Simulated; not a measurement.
Values are calculated unless marked as measured or tabulated.
The tungsten ion W4+, 70 electrons, occupied as [Kr] 4d10 4f14 5s2 5p5.75 5d2 6d0.25 (fractional occupations, a model configuration).

Level of theory: Dirac Kohn-Sham, BLYP, spin-unpolarised, spherical densities, finite nucleus; open shells fill j = l - 1/2 first; Fermi nuclear charge, rms radius 5.3658 fm (a radial shooting solver on a logarithmic mesh with Libxc functionals).

Energy parts (hartree):
part                       energy
total                 -16160.5484
kinetic                18199.9841
electron-nucleus      -40241.7539
Hartree                 6205.8427
exchange-correlation    -324.6213

Orbitals (lengths in bohr, moments of r in powers of bohr):
orbital  occ.  eigenvalue (hartree)       <r^4>      <r>
1s1/2       2             -2551.323   5.822e-07  0.01835
2s1/2       2             -441.4788  0.00008709  0.07695
2p1/2       2             -422.3651  0.00005243  0.06365
2p3/2       4             -372.6389  0.00007639  0.07160
3s1/2       2             -102.9518    0.003219   0.2006
3p1/2       2             -94.41473    0.002840   0.1905
3p3/2       4             -83.66259    0.003753   0.2053
3d3/2       4             -69.24603    0.002548   0.1796
3d5/2       6             -66.90728    0.002774   0.1842
4s1/2       2             -22.55962     0.07577   0.4495
4p1/2       2             -19.01549     0.08279   0.4546
4p3/2       4             -16.52245      0.1096   0.4879
4d3/2       4             -10.69211      0.1410   0.5047
4d5/2       6             -10.23276      0.1541   0.5162
4f5/2       6              -2.93525      0.4615   0.5994
4f7/2       8              -2.85260      0.4938   0.6086
5s1/2       2              -4.54898       2.294    1.058
5p1/2       2              -3.48210       3.396    1.155
5p3/2    3.75              -3.10291       4.608    1.247
5d3/2       2              -1.67757       15.04    1.633
5d5/2       0              -1.63696       16.41    1.671
6d3/2    0.25              -0.74189       384.5    3.837
6d5/2       0              -0.73235       405.1    3.888

The highest occupied level is 6d3/2 at -20.188 eV. The configuration is held as typed, so some empty levels lie below it. The density falls to 0.001 e/bohr^3 at r = 3.42 bohr. Summed over all electrons, <r^2> = 34.60 bohr^2, which gives a Langevin (diamagnetic) susceptibility term of -27.4 x 10^-6 cm^3/mol. The electron density at the nucleus is 1.425e+06 e/bohr^3.

Time and hardware: the run behind this needed 0.25 s on one thread (processor not recorded).
